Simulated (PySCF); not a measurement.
Work out the structure from these simulated measurements.

Formula: C5H5FO2.

- Rotational structure: rotational constants A, B, C: 3.724, 1.546, 1.108 GHz [GFN2-xTB]
- Triplet: lowest triplet excitation (Tamm–Dancoff): 3.65 eV [TDA CAM-B3LYP/def2-SVPD]
- NMR, other nuclei: isotropic shieldings of nuclei other than C and H, by class: -84 (1 O), 133 (1 O), 302 (1 F) ppm [GIAO PBE0/pcSseg-1]
- 13C NMR: chemical shifts (computed TMS as zero) by class: 166.3 (1 C), 150.1 (1 C), 127.0 (1 C), 8.9 (1 C), 7.0 (1 C) ppm [GIAO PBE0/pcSseg-1]
- Polarisability: 68.1 au [CAM-B3LYP/def2-SVPD]
- 1H NMR: chemical shifts (computed TMS as zero) by class: 6.37 (1 H), 1.70 (2 H), 1.48 (2 H) ppm [GIAO PBE0/pcSseg-1]

The electronic properties come from PySCF, for the isolated species, density fitting. Levels stand in brackets. The structure is a single GFN2-xTB conformer in the gas phase; no vibrational or solvent corrections. NMR classes are plain means over equivalent atoms (diastereotopic ones count apart unless rotation or inversion swaps them), as if these changed places fast.

**Question.** Give a SMILES that accounts for the data.

**Answer.** Numbering: `[O:1]=[C:2]([OH:3])[C:4]([F:5])=[C:6]1[CH2:7][CH2:8]1`. Its formula, C5H5FO2, gives 3 degrees of unsaturation: 1 ring and 2 π bonds in the structure found. 5 carbons fall into 5 classes; from least to most shielded: carboxylic acid carbon [C2] (166.3 ppm), vinylic C–F carbon [C4] (150.1 ppm), fully substituted alkene carbon [C6] (127.0 ppm), allylic carbon [C7] (8.9 ppm), allylic carbon [C8] (7.0 ppm). Hydrogen classes from least to most shielded: 1 H on an acid hydroxyl oxygen, O3 (6.37 ppm), 2 H on an allylic carbon, C7 (1.70 ppm), 2 H on an allylic carbon, C8 (1.48 ppm). The other shieldings belong to: -84 ppm, acid carbonyl oxygen [O1]; 133 ppm, acid hydroxyl oxygen [O3]; 302 ppm, vinyl fluorine [F5]. The optimised geometry has point group Cs and is an asymmetric top. Structure: `O=C(O)C(F)=C1CC1`. Computed isomers that give other values at the same levels: `O=CO[C@@H]1C=C(F)C1` (static isotropic polarisability: 63.7 au); `O=CO[C@@H]1C=C[C@@H]1F` (13C chemical shifts (computed TMS as zero) by class: 164.8 (1 C), 152.9 (1 C), 151.5 (1 C), 93.8 (1 C), 76.7 (1 C) ppm); `O=C1OCC=C1CF` (13C chemical shifts (computed TMS as zero) by class: 174.3 (1 C), 150.7 (1 C), 142.2 (1 C), 84.3 (1 C), 73.9 (1 C) ppm). The assignments are read from this structure; whether some other isomer fits the data as well wasn't checked.

Shape of the structure used: `[O:1]=[C:2]([OH:3])[C:4]([F:5])=[C:6]1[CH2:7][CH2:8]1`: O1–C2–C4–F5 180°, H–O3–C2–O1 0°.

Wall-clock times with 13 atoms in the input: PBE0/pcSseg-1 NMR shielding (3 runs), 14 to 28 s each; TDDFT CAM-B3LYP/def2-SVPD (2 runs), 44 to 60 s each. They ran on one thread of Arm Neoverse V1 or Arm Neoverse V2 (where recorded). This isn't a like-for-like benchmark. Some hosts were shared with other jobs.
